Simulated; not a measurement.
Values are calculated unless marked as measured or tabulated.
Task: The mean radii <r> (bohr) of the occupied orbitals of an atom or ion are listed with their occupations. Code: a radial shooting solver on a logarithmic mesh with Libxc functionals. Model: scalar-relativistic Kohn-Sham, PBE, spin-polarised, spherical densities, finite nucleus; Fermi nuclear charge, rms radius of each element as measured or else 0.836 A^(1/3) + 0.57 fm.

orbital  occ.      <r>
1s up       1  0.01161
1s down     1  0.01161
2s up       1  0.04863
2s down     1  0.04863
2p up       3  0.04682
2p down     3  0.04682
3s up       1   0.1243
3s down     1   0.1243
3p up       3   0.1301
3p down     3   0.1301
3d up       5   0.1184
3d down     5   0.1184
4s up       1   0.2468
4s down     1   0.2467
4p up       3   0.2617
4p down     1   0.2617

Name the element and its charge. Open shells, if any, are filled with parallel spins first.

Result: Z = 102, nobelium, charge +68: No68+ in [Ar] 3d10 4s2 4p4. The 1s radius gives Z: for a bare nucleus <r> = (2 gamma + 1)/(2Z) with gamma = sqrt(1 - (Z/c)^2), 0.01145 bohr for Z = 102, and screening makes it slightly larger (0.01161 here). The occupations add up to 34, and the charge is Z minus that.

The calculation behind this needed 0.18 s of wall time on one thread (processor not recorded).
